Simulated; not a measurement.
All-electron atom: La4+ in [Kr] 4d10 5s2 5p4 6p1 (not the ground configuration). Method: Dirac Kohn-Sham, RPBE, spin-unpolarised, spherical densities, point nucleus; open shells are shared between the two j in proportion to 2j + 1; computed with a radial shooting solver on a logarithmic mesh with Libxc functionals.

Unscreened Slater integrals over Kohn-Sham orbitals (hartree). Large and small components are both included.

integral            value
F0(6p3/2,6p3/2)   0.25103
F2(6p3/2,6p3/2)   0.13852
F0(6p3/2,6p1/2)   0.25433
G2(6p3/2,6p1/2)   0.13960
F0(6p3/2,5p3/2)   0.30756
F2(6p3/2,5p3/2)  0.097066
G0(6p3/2,5p3/2)  0.018678
G2(6p3/2,5p3/2)  0.026467
F0(6p3/2,5p1/2)   0.30924
G2(6p3/2,5p1/2)  0.026855
F0(6p1/2,6p1/2)   0.25785
F0(6p1/2,5p3/2)   0.31461
G2(6p1/2,5p3/2)  0.026933
F0(6p1/2,5p1/2)   0.31636
G0(6p1/2,5p1/2)  0.019078
F0(5p3/2,5p3/2)   0.53114
F2(5p3/2,5p3/2)   0.28985
F0(5p3/2,5p1/2)   0.54034
G2(5p3/2,5p1/2)   0.29317
F0(5p1/2,5p1/2)   0.55028

Timing: the run behind this took 0.18 s of wall time on one thread (processor not recorded).
